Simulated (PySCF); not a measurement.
An unknown gives this computed stick spectrum. Method used: TDDFT wB97X-D/def2-SVPD, vertical, gas phase, core orbitals frozen in the response (PySCF 2.14.0, density-fitted response routines). Geometries: PBE0-D3(BJ)/def2-SVP, one conformer each.

```tsv
state	E (eV)	λ (nm)	f
S1	4.83	256.9	0.0004
S2	5.61	221.2	0.0006
S3	5.82	212.9	0.0007
S4	5.90	210.1	0.706
S5	7.07	175.4	0.0016
S6	7.45	166.4	0.317
```

Question: Which candidate is it? All have the formula C6H9N.
A. `N[C@@H]1C=C[C@H]2C[C@@H]12`
B. `N#CC1CCCC1`
C. `C=C=C(C)/C=N/C`

Answer: C. Its S1, at 4.83 eV, is the lowest among the candidates; the nearest of the others has S1 at 6.37 eV. S1 is HOMO-1→LUMO (92%). Löwdin shares by element: HOMO carbon 57% or more, nitrogen 17% (atoms not listed hold the other 26%); LUMO carbon 53% or more, nitrogen 24% (atoms not listed hold the other 23%). At the same level the other candidates give, for their lowest levels:
- `N[C@@H]1C=C[C@H]2C[C@@H]12`: 6.37 eV (f 0.037); 6.50 eV (f 0.125); 7.09 eV (f 0.025); 7.21 eV (f 0.028); 7.39 eV (f 0.055); HOMO -8.71, LUMO 1.96 eV
- `N#CC1CCCC1`: 7.64 eV (f 0.000); 7.99 eV (f 0.005); 8.01 eV (f 0.004); 8.93 eV (f 0.018); 8.96 eV (f 0.022); T1 6.39 eV; HOMO -10.91, LUMO 1.93 eV

Shape of the structure used: `[CH2:1]=[C:2]=[C:3]([CH3:4])/[CH:5]=[N:6]/[CH3:7]`: C2–C3–C5–N6 180°.
Triplets come from the Tamm–Dancoff approximation.

Cost: 3 timed runs behind this (TDDFT wB97X-D/def2-SVPD; inputs of 16 atoms) took 78 s to 2.9 min of wall time each, on one thread of Arm Neoverse N1 (where recorded). Some hosts were shared, so the times are rough.
